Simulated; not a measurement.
Cost against result

Saddle point of C$_{2}$H$_{8}$NZn, doublet (C₂H₆Zn ([CH3][Zn][CH3]) + NH₂ → C₂H₈NZn ([CH2][Zn]([CH3])[NH3]); bonds formed: H1–N5, Zn3–N5; bonds broken: H1–C2), PBE0-D4/def2-TZVP structure:

H1  (0.879, 0.646, -1.039)
C2  (0.524, -0.577, -1.053)
Zn3  (-0.562, -0.660, 0.546)
C4  (-1.645, -0.714, 2.153)
N5  (1.417, 1.834, -1.309)
H6  (1.452, -1.153, -1.051)
H7  (0.011, -0.721, -2.006)
H8  (-1.556, -1.681, 2.656)
H9  (-2.701, -0.553, 1.919)
H10  (-1.335, 0.062, 2.857)
H11  (2.401, 1.568, -1.393)
H12  (1.116, 1.950, -2.279)
(Å)

Barriers are electronic and count from the start structure reached by relaxing down the imaginary mode. Spin–orbit coupling is left out.

Computed with an electronic-structure code (basis: as named in each row); correlated methods freeze the cores; orbitals are unrestricted. The 3s and 3p shells of Cu and Zn are frozen; filled d shells are correlated. B3LYP uses VWN-RPA correlation. Extrapolation: Hartree–Fock as exp(−7.88 √X), correlation as X^−2.97.

Times are rough, for one single point on 4 threads of a shared host (AMD EPYC 7R13), with one NVIDIA H100 (or a share of it) where marked.

The estimate by CCSD(T) at an estimated basis limit (MP2 extrapolated from triple and quadruple zeta, plus CCSD(T) − MP2 in triple zeta) is 0.442 eV.

| method | basis | time (s) | barrier (eV) | method less estimate |
| --- | --- | --- | --- | --- |
| SPW92 | def2-SVP | under 1 | -0.344 | -0.786 |
| PBE-D4 | def2-SVP | 2 | -0.001 | -0.444 |
| B3LYP-D4 | 6-31G | 2 | 0.248 | -0.194 |
| SPW92 | def2-TZVPP | 2 | -0.284 | -0.726 |
| PBE0-D4 | def2-SVP | 2 | 0.240 | -0.203 |
| PBE-D4 | def2-TZVPP | 4 | 0.055 | -0.387 |
| BLYP-D4 | def2-TZVPP | 4 | 0.145 | -0.297 |
| r2SCAN-D4 | def2-TZVPP | 6 | 0.219 | -0.224 |
| B3LYP-D4 | def2-TZVPP | 6 | 0.301 | -0.141 |
| CAM-B3LYP-D4 | def2-TZVPP | 6 | 0.380 | -0.062 |
| PBE0-D4 | def2-TZVPP | 7 | 0.277 | -0.165 |
| BHLYP-D4 | def2-TZVPP | 7 | 0.563 | 0.121 |
| wB97M-V | def2-SVP | 8 | 0.382 | -0.060 |
| HF | STO-3G | 8 | 1.085 | 0.643 |
| B2PLYP | def2-TZVPP | 8 | 0.392 | -0.050 |
| PBE-D4 | STO-3G | 9 | -0.953 | -1.395 |
| r2SCAN0-D4 | def2-TZVPP | 9 | 0.383 | -0.059 |
| PBE-QIDH | def2-TZVPP | 10 | 0.438 | -0.005 |
| B97M-V | def2-TZVPP | 12 | 0.353 | -0.089 |
| MP2 | def2-QZVPP | 14 (H100) | 0.467 | 0.024 |
| wB97X-V | def2-TZVPP | 14 | 0.419 | -0.024 |
| CCSD(T) | def2-TZVPP | 14 (H100) | 0.467 | 0.025 |
| RPA on PBE | def2-TZVPP | 15 | 0.424 | -0.018 |
| wB97M-V | def2-TZVPP | 16 | 0.443 | 0.000 |
| CCSD(T) | def2-SVP | 25 | 0.540 | 0.098 |

All methods are single points on the PBE0-D4 structures; a negative value means that the method puts the saddle structure below the start.

T1 diagnostic: at most 0.017. ⟨S²⟩ of the unrestricted Hartree–Fock references: 0.76 to 0.79 (a pure state has 0.75).

Labels in which every atom is bracketed show which atoms are joined, not bond orders.
